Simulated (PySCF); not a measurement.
Isomers of C5H8O2, mass 100.052 u with the commonest isotopes. The calculation used PBE0-D3(BJ)/def2-SVP geometry optimisation, gas phase in PySCF. One conformer each, none proved a minimum here; rigid rotors.

Question: Order these by rotational constant C, largest first.
A. `[CH2:1]=[C:2]([CH3:3])[C:4](=[O:5])[O:6][CH3:7]` with C1–C2–C4–O5 -1°, C2–C4–O6–C7 180° (methyl methacrylate)
B. `[CH2:1]=[CH:2][O:3][C:4](=[O:5])[CH2:6][CH3:7]` with C1–C2–O3–C4 180°, C2–O3–C4–O5 0°, O3–C4–C6–C7 177° (vinyl propionate)
C. `[CH3:1][C:2](=[O:3])[CH2:4][C:5]([CH3:6])=[O:7]` with C1–C2–C4–C5 88°, C2–C4–C5–C6 89° (2,4-pentanedione)

Answer: C (1575 MHz), A (1462 MHz), B (1183 MHz).

Question: Order these by rotational constant B, smallest first.
A. `[CH2:1]=[CH:2][O:3][C:4](=[O:5])[CH2:6][CH3:7]` with C1–C2–O3–C4 180°, C2–O3–C4–O5 0°, O3–C4–C6–C7 177°
B. `[CH3:1][C:2](=[O:3])[CH2:4][C:5]([CH3:6])=[O:7]` with C1–C2–C4–C5 88°, C2–C4–C5–C6 89°
C. `[CH2:1]=[C:2]([CH3:3])[C:4](=[O:5])[O:6][CH3:7]` with C1–C2–C4–O5 -1°, C2–C4–O6–C7 180° (methyl methacrylate)

Answer: A (1342 MHz), B (2005 MHz), C (2062 MHz).

Question: Order these by rotational constant A, largest first.
A. `[CH3:1][C:2](=[O:3])[CH2:4][C:5]([CH3:6])=[O:7]` with C1–C2–C4–C5 88°, C2–C4–C5–C6 89° (2,4-pentanedione)
B. `[CH2:1]=[C:2]([CH3:3])[C:4](=[O:5])[O:6][CH3:7]` with C1–C2–C4–O5 -1°, C2–C4–O6–C7 180°
C. `[CH2:1]=[CH:2][C:3](=[O:4])[O:5][CH2:6][CH3:7]` with C1–C2–C3–O4 0°, C2–C3–O5–C6 180°, C3–O5–C6–C7 180°
D. `[CH2:1]=[CH:2][O:3][C:4](=[O:5])[CH2:6][CH3:7]` with C1–C2–O3–C4 180°, C2–O3–C4–O5 0°, O3–C4–C6–C7 177°

Answer: D (8880 MHz), C (8267 MHz), B (4730 MHz), A (4119 MHz).

| SMILES | point group | Ia (u·Å²) | Ib (u·Å²) | Ic (u·Å²) | κ | μa (D) | μb (D) | μc (D) |
| --- | --- | --- | --- | --- | --- | --- | --- | --- |
| C=COC(=O)CC | near Cs | 56.91 | 376.69 | 427.27 | -0.96 | 0.15 | 1.57 | 0.02 |
| C=C(C)C(=O)OC | near Cs | 106.85 | 245.11 | 345.59 | -0.63 | 0.06 | 1.86 | 0.01 |
| CC(=O)CC(C)=O | – | 122.70 | 252.11 | 320.83 | -0.66 | 0.05 | 0.01 | 1.51 |
| C=CC(=O)OCC | Cs | 61.13 | 370.07 | 424.86 | -0.95 | 0.56 | 1.52 | 0.01 |

Timing: 4 timed runs behind this (PBE0-D3(BJ)/def2-SVP geometry optimisation; inputs of 15 atoms) took 18 to 47 s of wall time each, on one thread (processor not recorded).
